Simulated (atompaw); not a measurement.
Plane-wave convergence, PAW (atompaw) potential for manganese

* Element: manganese
* Generator: atompaw 4.2.0.5
* Type: PAW
* Functional: PBEsol
* Relativity: scalar-relativistic
* Frozen core: [Ne] 3s2
* Valence charge: 13
* Reference configuration: 3p6 3d5 4s2 4p0
* Partial waves: 4s (bound): rc 2.65 bohr; 4s channel at 1.45 Ry: rc 2.65 bohr; 3p (bound): rc 1.55 bohr; 4p (bound, empty): rc 2.65 bohr; 3d (bound): rc 2.05 bohr; 3d channel at 1.2 Ry: rc 2.05 bohr; 4f channel at 0.3 Ry: rc 2.65 bohr; 4f channel at 2.7 Ry: rc 2.65 bohr
* Local potential: ultrasoft scheme with l = 4 at -0.5 Ry, radius 1.80 bohr
* Core correction: smooth core density matched at 1.65 bohr
* Augmentation charge: besselshape compensation charge, radius 2.55 bohr; PAW radius 2.65 bohr; waves and projectors: custom polynom2 7 10 vanderbiltortho

The pseudo-atom Hamiltonian at the reference potential is diagonalised in spherical Bessel functions j_l(qr) that vanish at 20 bohr, with q² up to the cutoff. All-electron valence levels (Ry): 4s -0.3767, 3p -4.0044, 4p -0.0990, 3d -0.4994.

Task: How do the lowest levels (Ry) of each channel move with the cutoff, and are there ghosts?

Result:

| cutoff (Ry) | s #1 | p #1 | p #2 | p #3 | d #1 | d #2 | f #1 | Σ f·Δε (mRy) |
| --- | --- | --- | --- | --- | --- | --- | --- | --- |
| 8 | -0.3760 | -1.7208 | -0.0983 | 0.0470 | 0.0488 | 0.1030 | 0.1103 | 16443.6 |
| 21 | -0.3766 | -3.9975 | -0.0990 | 0.0469 | -0.4986 | 0.0597 | 0.1103 | 45.3 |
| 45 | -0.3767 | -4.0036 | -0.0990 | 0.0469 | -0.4993 | 0.0597 | 0.1103 | 4.8 |
| 70 | -0.3767 | -4.0039 | -0.0990 | 0.0469 | -0.4993 | 0.0597 | 0.1103 | 3.3 |
| 120 | -0.3767 | -4.0040 | -0.0990 | 0.0469 | -0.4994 | 0.0597 | 0.1103 | 2.3 |
| 230 | -0.3767 | -4.0043 | -0.0990 | 0.0469 | -0.4994 | 0.0597 | 0.1103 | 0.4 |
| 400 | -0.3767 | -4.0044 | -0.0990 | 0.0469 | -0.4994 | 0.0597 | 0.1103 | 0.0 |

Result: no extra level below or beside the all-electron valence levels (s, p, d, f tested); 10 mRy is reached at 25 Ry and 1 mRy at 180 Ry.

Cost: the atompaw run behind this took 7.1 s (wall time) on one thread (processor not recorded).
